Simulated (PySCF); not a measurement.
Al2(mu-F)2(F)4 (Al2F6), SMILES [Al]([F])([F])[F].[Al]([F])([F])[F] (of the two monomers; the molecule is their bridged dimer), neutral, multiplicity 1. Atoms are numbered in the order given.

```xyz
8

Al     0.0000     0.0000     1.3896
Al     0.0000     0.0000    -1.3896
F     -1.1726     0.0000     0.0000
F      0.0000    -1.4555     2.1580
F      0.0000     1.4555     2.1580
F      1.1726     0.0000     0.0000
F      0.0000    -1.4555    -2.1580
F      0.0000     1.4555    -2.1580
```
Charge 0, spin multiplicity 1.

Geometry optimised at B3LYP-D3(BJ)/def2-SVP. The isomer is the one that the SMILES or the coordinates give; other isomers of the formula were not compared.

Two levels are set side by side: PBE/pcSseg-1 (PySCF) and PBE0/pcSseg-1 (PySCF). GIAO shifts against CFCl3 (¹⁹F) at the same level; non-relativistic, no solvent, atoms listed together averaged. Differences are taken from unrounded values.

```json
[
 {"quantity": "δ(¹⁹F) of F3, F6 (ppm)", "PBE0": "-202.9", "PBE": "-223.9", "PBE minus PBE0": "-21.0"},
 {"quantity": "δ(¹⁹F) of F4, F5, F7, F8 (ppm)", "PBE0": "-220.3", "PBE": "-241.3", "PBE minus PBE0": "-21.0"}
]
```

Rough cost on one machine, each run with all the roots and properties that it gave: PBE0 against PBE within a factor of 2.
